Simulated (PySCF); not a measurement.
CH8AlNO2 (SMILES N.[CH3][Al]([OH])[OH]), singlet, at a GFN2-xTB geometry (such geometries of metal compounds can be far from the true shape). Base run: PBE/6-31G, polarisability (PySCF).

Input for PySCF:
```python
from pyscf import gto, scf, dft
from pyscf.prop import polarizability

mol = gto.M(
    atom='''
Al   -0.04280357    0.16547953    0.24851834
C     1.94998345    0.34699119    0.36126033
H     2.46980768   -0.60425939    0.47805862
H     2.23129149    0.94693241    1.22804869
H     2.39308796    0.84608536   -0.50088822
O    -0.76333468   -0.91970555    1.28086586
H    -1.07069956   -1.41923886    2.01930799
O    -0.88983997    1.47180845   -0.33334695
H    -1.26842010    2.31856082   -0.50361436
N    -0.24621763   -1.01713591   -1.48762723
H    -1.24889172   -1.13353074   -1.58149112
H     0.18586339   -1.92698506   -1.39009669
H     0.11342716   -0.55761740   -2.31438600
''',
    basis='6-31g',
    verbose=4,
)

mf = dft.RKS(mol)
mf.xc = 'pbe'
mf.kernel()
alpha = mf.Polarizability().polarizability()[2, 2]
print('alpha_zz =', alpha)
```

The base run was repeated with changes; each row names its change, and settings that it needs were set with it.

```json
[
 {"change": "base", "alpha_zz (bohr³)": "41.71", "basis functions": "65", "core-seconds (rough)": "10"},
 {"change": "functional = hf", "alpha_zz (bohr³)": "33.69", "basis functions": "65", "core-seconds (rough)": "1"},
 {"change": "finite field (a.u.) = 0.02; conv_tol = 1e-11", "alpha_zz (bohr³)": "42.18", "basis functions": "65", "core-seconds (rough)": "20"},
 {"change": "basis = 6-31G*", "alpha_zz (bohr³)": "44.88", "basis functions": "90", "core-seconds (rough)": "20"},
 {"change": "finite field (a.u.) = 0.05; conv_tol = 1e-11", "alpha_zz (bohr³)": "45.93", "basis functions": "65", "core-seconds (rough)": "20"},
 {"change": "finite field (a.u.) = 0.001; conv_tol = 1e-11", "alpha_zz (bohr³)": "41.71", "basis functions": "65", "core-seconds (rough)": "20"},
 {"change": "finite field (a.u.) = 0.001; conv_tol = 1e-6", "alpha_zz (bohr³)": "42.06", "basis functions": "65", "core-seconds (rough)": "10"},
 {"change": "basis = 6-31+G*", "alpha_zz (bohr³)": "(withheld)", "basis functions": "(withheld)", "core-seconds (rough)": "30"},
 {"change": "finite field (a.u.) = 0.005; conv_tol = 1e-11", "alpha_zz (bohr³)": "41.73", "basis functions": "65", "core-seconds (rough)": "20"},
 {"change": "basis = STO-3G", "alpha_zz (bohr³)": "21.35", "basis functions": "37", "core-seconds (rough)": "9"},
 {"change": "basis = def2-SVP", "alpha_zz (bohr³)": "45.29", "basis functions": "114", "core-seconds (rough)": "30"},
 {"change": "finite field (a.u.) = 2e-4; conv_tol = 1e-11", "alpha_zz (bohr³)": "41.71", "basis functions": "65", "core-seconds (rough)": "20"}
]
```

### Question
What belongs in the gaps?

### Answer

- basis = 6-31+G*, alpha_zz (bohr³): 53.93
- basis = 6-31+G*, basis functions: 110

Finite-field rows take the second difference of the energy in a field along z; a small field with loose convergence shows SCF noise divided by the square of the field, and a large one adds hyperpolarisability.
